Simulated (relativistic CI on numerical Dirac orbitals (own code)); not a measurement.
# Sensitivity of the levels of Sg XC to α and to the nuclear radius

Computed by Dirac-Coulomb-Breit CI, orbitals from a KLI potential per configuration, derivatives by finite differences, unscaled Slater integrals, QED left out (own radial code, finite nucleus).

CI space (outside the closed core [Ne]): 3s2.3p5, 3s2.3p4.3d, 3s.3p6, 3s2.3p3.3d2, 3s.3p5.3d, 3p5.3d2, 3s.3p4.3d2, 3p6.3d. Levels of other configurations are missing.

With x = (α/α₀)² − 1 an excitation energy changes as ω = ω₀ + qx; K = 2q/ω₀ is the relative enhancement. Terms are leading LS components, so labels can repeat. The field-shift factor is F = δν/δ⟨r²⟩ for the transition from the lowest level.

Lowest level 3s2.3p5 2P°_3/2.

| Level | ω₀ (cm⁻¹) | q (cm⁻¹) | F (GHz/fm²) |
| --- | --- | --- | --- |
| 3s2.3p4.3d 2D_3/2 | 3107742 | 365600 | 411 |
| 3s2.3p4.3d 4D_5/2 | 3196432 | 359300 | 422 |
| 3s2.3p4.3d 2F_7/2 | 3206881 | 330200 | 428 |
| 3s2.3p4.3d 4P_1/2 | 3208799 | 372700 | 377 |
| 3s2.3p4.3d 2D_3/2 | 3494391 | 379000 | 450 |
| 3s2.3p3.3d2 4F°_3/2 | 6382797 | 755600 | 916 |
| 3s2.3p4.3d 2F_7/2 | 6451263 | 3.848e+06 | 1020 |
| 3s2.3p3.3d2 2F°_5/2 | 6467309 | 748300 | 901 |
| 3s2.3p3.3d2 2G°_7/2 | 6468026 | 725200 | 929 |
| 3s2.3p4.3d 4F_9/2 | 6469071 | 3.834e+06 | 1050 |
| 3s2.3p3.3d2 4D°_1/2 | 6479097 | 762400 | 867 |
| 3s2.3p4.3d 2P_1/2 | 6604114 | 3.892e+06 | 880 |
| 3s2.3p3.3d2 2P°_3/2 | 6820883 | 798700 | 929 |

At this charge energies of transitions that change n are usually good to better than 1 %, and those within a shell (Δn = 0) to a few per cent.

Problem. Which transition from the lowest level has the largest |K|?

Solution. 3s2.3p4.3d 2F_7/2 at 6451263 cm⁻¹, K = 1.19.
